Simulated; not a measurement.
Results of a calculation; reference values are marked as such.
Ionisation of neutral lawrencium, [Rn] 5f14 7s2 7p1, to Lr+, [Rn] 5f14 7s2, under several functionals. Dirac Kohn-Sham, spin-unpolarised, spherical densities, finite nucleus; open shells fill j = l - 1/2 first; a radial shooting solver on a logarithmic mesh with Libxc functionals.

functional                                      E(Lr) (hartree)  Exc (hartree)  IE (eV)  -e(HOMO) (eV)  <r> HOMO (bohr)  IE error (eV)
exchange-only LDA                                   -37697.1477      -564.7294    4.034          1.737            4.662         -0.926
LDA (Slater exchange, Perdew-Wang correlation)      -37708.3594      -576.0495    4.873          2.505            4.436         -0.087
exchange-only PBE                                   -37719.8808      -587.6544    4.151          1.852            4.776         -0.809
BP86                                                -37729.8923      -597.7672    4.852          2.509            4.443         -0.108
PW91                                                -37729.2418      -597.1163    4.755          2.422            4.488         -0.205
Wu-Cohen GGA                                        -37724.3225      -592.1526    4.716          2.387            4.427         -0.244
XLYP                                                -37729.6900      -597.5493    4.641          2.268            4.553         -0.319

NIST Atomic Spectra Database: 4.96 eV (measured). Closest: LDA (Slater exchange, Perdew-Wang correlation). The Delta-SCF values span 0.84 eV, the total energies 32.74 hartree. The highest occupied level is 7p1/2. Spin polarisation and multiplet splitting are left out, so open shells lie too high by an amount that depends on their filling.

Beside tabulated values, note that spin-unpolarised runs miss the spin-polarisation part of the exchange energy of open shells.

Timing: 14 timed runs behind this took 0.21 to 0.26 s of wall time each (median 0.23 s), on one thread (processor not recorded).
